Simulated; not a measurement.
Reactions of C$_{4}$H$_{12}$FGaN$_{2}$, SMILES `C[N](C)[Ga]([F])[N](C)C`.

Calculated with an electronic-structure code (gas phase, PBE0-D4/def2-TZVP geometries, no zero-point term in ΔE). CCSD(T)/CBS adds triple-zeta CCSD(T) − MP2 to the extrapolated MP2 energy (def2 sets, frozen cores). This one scheme is used for every species, atoms too. For atomizations the MP2-based limit and the directly extrapolated one differ by several kJ/mol either way, and by 10 to 25 for some Ge, Se and Sn compounds, so smaller differences from it don't rank the levels. Open shells (•) are unrestricted, without spin–orbit coupling. Spin–orbit coupling would lower the free atoms: a little for C, F; clearly for Ga. Bonds to Br, Ga are less sure, by a few kJ/mol each and by 10 to 20 or more in all where they break to atoms, as the def2 sets lack core-valence functions. Scalar relativity is left out up to krypton. Each species was taken in one conformer, which may not be the lowest.

Task: Order these by ΔE at CCSD(T)/CBS, lowest first. (Best estimate.)
A. `C[N](C)[Ga]([F])[N](C)C` + H₂S → `C[N](C)[Ga]([F])[SH]` + dimethylamine
B. `C[N](C)[Ga]([F])[N](C)C` + HBr → `C[N](C)[Ga]([F])[Br]` + dimethylamine
C. `C[N](C)[Ga]([F])[N](C)C` + HCl → `C[N](C)[Ga]([Cl])[N](C)C` + H–F
D. `C[N](C)[Ga]([F])[N](C)C` + NH₃ → `C[N](C)[Ga]([NH2])[N](C)C` + H–F
E. `C[N](C)[Ga]([F])[N](C)C` + H₂O → `C[N](C)[Ga]([OH])[N](C)C` + H–F
F. `C[N](C)[Ga]([F])[N](C)C` → 4 C• + F• + Ga• + 12 H• + 2 N•
G. `C[N](C)[Ga]([F])[N](C)C` + H₂O → `C[N](C)[Ga]([OH])[F]` + dimethylamine

Result: B (-94.1 kJ/mol), A (-56.7 kJ/mol), C (-39.3 kJ/mol), G (-18.8 kJ/mol), E (+36.0 kJ/mol), D (+59.1 kJ/mol), F (+7458.1 kJ/mol).

Largest T1 diagnostic: 0.013, for Ga•.

Wall times of runs on species here (2 to 22 atoms): PBE0-D4/def2-TZVP vibrational analysis (8 runs), 0.8 s to 2 min each on 2 threads, plus one NVIDIA H100 GPU for one of the runs; PBE0-D4/def2-TZVP relaxation (14 runs), 0.6 to 36 s each on 2 to 4 threads, plus one NVIDIA H100 GPU for 7 of the runs. The processor was AMD EPYC 7R13 (where recorded). Some hosts and some GPUs were shared, and the program was a development build.
